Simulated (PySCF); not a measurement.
Computed structure and properties of [Ra(CN)3]−

System: [Ra(CN)3]− (singlet); start: template (D3h). Method: PySCF 2.14.0, RKS PBE0, Ra CRENBL with ECP78, C def2-SVP, N def2-SVP; non-relativistic Hamiltonian with scalar-relativistic core potentials where named; density fitting; no spin-orbit coupling.

Input of the relaxation:

```python
mol = gto.M(atom='''
Ra    -0.00000     0.00000    -0.00000
C      2.80248     0.00000    -0.00000
N      3.97251     0.00001    -0.00000
C     -1.40124     2.42702    -0.00000
N     -1.98626     3.44029    -0.00000
C     -1.40124    -2.42702     0.00000
N     -1.98625    -3.44030     0.00000''',
    basis={'Ra': 'CRENBL', 'C': 'def2-SVP', 'N': 'def2-SVP'},
    ecp={'Ra': 'CRENBL'},
    charge=-1, spin=0)
mf = dft.RKS(mol, xc='PBE0')
mf.grids.atom_grid = (50, 194)
mf = mf.density_fit()  # fitting sets: Ra AutoAux, C def2-universal-JKFIT, N def2-universal-JKFIT
mf.conv_tol = 1e-08; mf.max_cycle = 55
mf.kernel(dm0)  # dm0: converged density of the start geometry
# quasi-Newton relaxation in Cartesian coordinates to a largest gradient under 0.00045 Eh/bohr, steps kept in the point group
```

Run from Python with OMP_NUM_THREADS=2; the lines above give its settings. Where DIIS fails, smearing, a level shift and second-order steps follow.
It took 17 s on 2 threads of Arm Neoverse V2, on a shared host, from the converged density of the start.

Course of the relaxation:

```
step  energy above end (eV)  largest force component within the symmetry (eV/Å)
   0                 0.0244                                               0.257
   1                 0.0111                                               0.128
   2                 0.0003                                               0.147
   3                 0.0003                                               0.145
   4                 0.0000                                               0.000
```

Relaxed geometry (D3h):

```xyz
7

Ra    0.0000    0.0000    0.0000
C     2.8577    0.0000    0.0000
N     4.0280    0.0000    0.0000
C    -1.4288    2.4748    0.0000
N    -2.0140    3.4884    0.0000
C    -1.4288   -2.4748    0.0000
N    -2.0140   -3.4884    0.0000
```

| contact | Å |
| --- | --- |
| Ra1–C2 (CN) | 2.858 |
| Ra1–C4 (CN) | 2.858 |
| Ra1–C6 (CN) | 2.858 |

On the finer grid (75, 302):

The HOMO is -4.48 eV and the LUMO is 1.59 eV. The dipole about the centre of mass is 0.00 D. The set of Mulliken populations of Ra1 outside the core potential is s 2.18, p 6.20, d 0.48 and the D3(BJ) dispersion energy (not in the energies) is -0.135 eV.

```tsv
atom	Mulliken (e)	Löwdin (e)	spin (e)
Ra1	1.14	0.65	0.00
C2	-0.46	-0.38	0.00
N3	-0.25	-0.17	0.00
C4	-0.46	-0.38	0.00
N5	-0.25	-0.17	0.00
C6	-0.46	-0.38	0.00
N7	-0.25	-0.17	0.00
```

On the grid (50, 194), as all that follows. Harmonic modes: a minimum within the noise of the softest modes; lowest 24 cm⁻¹ (negative: unstable), highest 2250 cm⁻¹, zero-point energy 0.512 eV.

Taking off one CN (charge -1, singlet; the rest: singlet) in vacuum, both parts rigid, costs 3.34 eV; the small basis without counterpoise inflates it.

Rigid scan of CN along the line from its metal:

(distance to C2 (Å), energy (eV)): (2.56, 0.289), (2.66, 0.115), (2.76, 0.026), (2.86, 0.000), (2.96, 0.021), (3.06, 0.074), (3.26, 0.244), (3.56, 0.562), (3.96, 0.985), (4.46, 1.429)

One start shape was tried, so this needn't be the lowest isomer.
